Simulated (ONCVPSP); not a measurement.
# Building the ONCV potential for Ta (PBEsol, scalar-relativistic).

ONCVPSP 4.0.1 input, shortened (lines: element, Z, core and valence counts, functional; n l f; lmax; l rc ep ncon nbas qcut; lloc lpopt rc5 dvloc0; l nproj debl; icmod fcfact rcfact), PBEsol, scalar-relativistic:

```
  Ta 73.00   11    2  -116133      upf
    1    0    2.00
    2    0    2.00
    2    1    6.00
    3    0    2.00
    3    1    6.00
    3    2   10.00
    4    0    2.00
    4    1    6.00
    4    2   10.00
    4    3   14.00
    5    0    2.00
    5    1    6.00
    5    2    3.00
    2
    0    1.55    0.40    4    8    4.90
    1    0.60    0.00    5   10   13.90
    2    1.90    0.00    4    7    4.70
    4    5    0.45    2.00
    0    2    1.50
    1    1    0.50
    2    2    1.60
    3    2.00    1.10
```

All-electron outer shells of the reference configuration (PBEsol, scalar-relativistic, ld1.x):

```
shell  level (eV)  outermost node (bohr)  outermost maximum (bohr)
   4f      -40.30                      –                      0.44
   5d      -18.32                   0.65                      1.54
```

(1) Is a potential produced?

Answers

(1) No. ONCVPSP 4.0.1 stopped with "optimize: ERROR ps0norm > uunorm, code will stop": the continuity conditions at rc already need more norm inside rc than the all-electron wave has, so norm conservation cannot be met. It happened in the s channel.

The ONCVPSP run behind this lasted 0.53 s of wall time on one thread (processor not recorded).
